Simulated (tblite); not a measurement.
BCl2, charge +1, singlet, geometry from GFN2-xTB (a state made from the parent by changing its charge); GFN1-xTB run with tblite.

Here is a job for tblite.
```
$ tblite run mol.xyz --method gfn1 --charge 1 --spin 0 --grad --json tblite.json --no-restart

# file mol.xyz
3

Cl    -0.00000000    -0.00000000    -1.57152695
B      0.00000000     0.00000000     0.00000000
Cl     0.00000000     0.00000000     1.57152695
```

Q: What does tblite print? Leave out banner, timings and long lists.

A: 
```
xTB calculator
 | screened Coulomb repulsion
 | Coulomb electrostatics
 |  * isotropic Klopman-Ohno-Mataga-Nishimoto electrostatics
 |  * onsite third-order electrostatics
 | DFT-D3(BJ) dispersion correction

halogen bonding energy    0.0000000000000E+00 Eh
repulsion energy          8.9900792048090E-02 Eh
dispersion energy        -8.9316391950339E-04 Eh
number of electrons       1.6000000000000E+01 e
integral cutoff           2.1261634374110E+01 bohr

------------------------------------------------------------
  cycle        total energy    energy error   density error
------------------------------------------------------------
      1     -9.466081442182  -9.5550891E+00   3.8702442E-01
      2     -9.471335033402  -5.2535912E-03   2.5336663E-01
      3     -9.470499132664   8.3590074E-04   5.6134075E-02
      4     -9.471829898582  -1.3307659E-03   8.4965036E-04
      5     -9.471830249170  -3.5058782E-07   8.9617381E-05
      6     -9.471830248995   1.7512392E-10   1.9567178E-05
------------------------------------------------------------

electronic energy        -9.5608378771234E+00 Eh
total energy             -9.4718302489948E+00 Eh

Post processing:
 | Mayer-Wiberg bond orders

[Info] Tight-binding results written to 'tblite.txt'
[Info] JSON dump of results written to 'tblite.json'
```
